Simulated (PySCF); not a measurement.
## Löwdin shares of the frontier orbitals

Species: WCp(SnMe3)(CO)3, C₁₁H₁₄O₃SnW (singlet state).
Structure used (PBE0-D3(BJ)/def2-SVP), in Å, numbered top down from 1:
```
atom  x, y, z in Å
W1    -1.3463   -0.0061    0.3295
C2     0.1033    0.0006    2.2254
C3    -0.6913   -1.1812    2.2767
C4    -2.0509   -0.7921    2.4167
C5    -2.0976    0.6385    2.4491
C6    -0.7672    1.1231    2.3324
H7     1.1899    0.0383    2.1679
H8    -0.3181   -2.2032    2.2287
H9    -2.9014   -1.4651    2.5125
H10   -2.9911    1.2474    2.5774
H11   -0.4629    2.1686    2.3351
Sn12   1.1781    0.0234   -1.0388
C13    0.9741    0.0329   -3.1811
C14    2.2574    1.7950   -0.4266
C15    2.2741   -1.7422   -0.4393
H16    1.9642    0.0319   -3.6598
H17    0.4245    0.9308   -3.4964
H18    0.4189   -0.8589   -3.5039
H19    1.6758    2.6876   -0.6967
H20    2.4308    1.7969    0.6591
H21    3.2294    1.8341   -0.9402
H22    2.4315   -1.7585    0.6488
H23    1.7087   -2.6383   -0.7316
H24    3.2543   -1.7607   -0.9384
C25   -1.2000    1.5759   -0.8571
O26   -1.1259    2.5431   -1.4884
C27   -3.1686   -0.0024   -0.4560
O28   -4.2430   -0.0010   -0.8693
C29   -1.1883   -1.5536   -0.8982
O30   -1.1059   -2.5058   -1.5507
```

Level of theory: TDDFT B3LYP/def2-SVPD, vertical, gas phase, core orbitals frozen in the response, def2 core potentials past Kr in PySCF. Spin–orbit coupling is left out.

Kohn–Sham orbitals with the atoms that hold most of them (Löwdin shares over 4%, at most four atoms; ? is withheld):

```tsv
orbital	ε (eV)	atoms
LUMO+2	-0.76	C2 12%, C25 12%, C3 10%, O26 9%
LUMO+1	-1.34	C29 23%, C25 23%, O30 16%, O26 16%
LUMO	-1.44	?
HOMO	-6.24	W1 44%, C25 10%, C29 10%, O26 8%
HOMO-1	-6.35	?
HOMO-2	-6.74	W1 30%, Sn12 17%, C15 6%, C25 6%
HOMO-3	-7.65	C13 34%, Sn12 19%, C14 11%, C15 6%
```

Problem. Give the leading atoms of the LUMO.

Solution. C27 (bonded to O and W) 22%; O28 (bonded to C) 15%; W1 (bonded to 8 C and Sn) 15%; Sn12 (bonded to 3 C and W) 12%.

Problem. Which atoms hold the HOMO-1, and with what shares?

Solution. W1 (bonded to 8 C and Sn) 46%; C27 (bonded to O and W) 10%; O28 (bonded to C) 9%; C25 (bonded to O and W) 6%. By element: tungsten 46%, carbon 15% or more, oxygen 9% or more.

Problem. The HOMO–LUMO gap is 4.79 eV. Where does the response calculation put the lowest singlet, and from which orbitals?

Solution. S1 is at 3.73 eV (f = 0.0014), 1.07 eV below the gap, made of HOMO-1→LUMO (98%). Its leading pair isn't HOMO and LUMO; the energies of that pair differ by 4.91 eV. Without the coupling terms of the response equations the lowest excitation would equal the gap.

Problem. Give energy, strength and leading configuration of S1, S2, S3 and S5, and follow the Löwdin shares of the leading atoms from the occupied to the empty orbital.

Solution. 
- S1 (3.73 eV, f 0.0014), HOMO-1→LUMO (98%): W1 46% → 15%, C27 10% → 22%, O28 9% → 15%; the Löwdin share of tungsten is 46% in HOMO-1 and 15% in LUMO
- S2 (3.84 eV, f 0.0050), HOMO→LUMO (83%): W1 44% → 15%, C25 10% → at most 12%, C27 at most 9% → 22%, O28 at most 9% → 15%; the Löwdin share of tungsten is 44% in HOMO and 15% in LUMO
- S3 (3.85 eV, f 0.0032), HOMO-1→LUMO+1 (87%): W1 46% → at most 17%, C27 10% → at most 17%, C29 at most 6% → 23%, C25 6% → 23%; the Löwdin share of tungsten is 46% in HOMO-1 and at most 17% in LUMO+1
- S5 (4.33 eV, f 0.0011), HOMO-2→LUMO+1 (85%): W1 30% → at most 17%, Sn12 17% → at most 17%, C29 at most 6% → 23%, C25 6% → 23%; the Löwdin share of tungsten is 30% in HOMO-2 and at most 17% in LUMO+1

Löwdin shares depend on the basis, the more so with diffuse functions.

On an Intel Xeon 6975P-C with 2 threads (shared host), this took 5.2 min wall, 10 min CPU (grids of density and orbitals included) and 3.8 GiB of memory at its peak.
